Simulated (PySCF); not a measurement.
## Computed properties of Sn(H)3(SiH3) (H6SiSn), SMILES [SnH3][SiH3]

H₆SiSn, SMILES [SiH3][SnH3]. Geometry: B3LYP-D3(BJ)/def2-TZVP. The def2 effective core potentials stand for the cores of Sn; spin–orbit coupling is left out. The molecule is in its staggered form, its only distinct conformer. All values are computed for the isolated molecule unless a solvent is named; none is compared with measurement here.

**Structure.** The optimised structure has C3v symmetry. All 18 harmonic modes at B3LYP-D3(BJ)/def2-TZVP (PySCF) are real, so it is a minimum.

**Vibrations.** The strongest infrared lines (harmonic, unscaled, degenerate partners summed) lie at 670 cm⁻¹ (370 km/mol, H 98 %), 1912 cm⁻¹ (357 km/mol, H 99 %), 878 cm⁻¹ (239 km/mol, H 92 %, Si 8 %). The softest mode is at 89 cm⁻¹ and the zero-point energy is 27.8 kcal/mol.

**Electronic structure.** CAM-B3LYP/def2-TZVPD (PySCF) places the frontier levels at -9.21 and 0.37 eV, a gap of 9.58 eV, and gives a dipole moment of 0.36 D and a mean polarisability of 76.9 bohr³.

**Excitations.** TDA-PBE0/def2-SVPD (PySCF) has S1 at 6.91 eV (180 nm, f = 0.164, bright); the most intense of the 10 singlets computed lies at 7.24 eV (f = 0.48). Strengths of degenerate partners are summed. T1 (TDA) is at 5.90 eV, 1.01 eV under S1. No vertical singlet excitation falls in the visible range (under 3.1 eV).
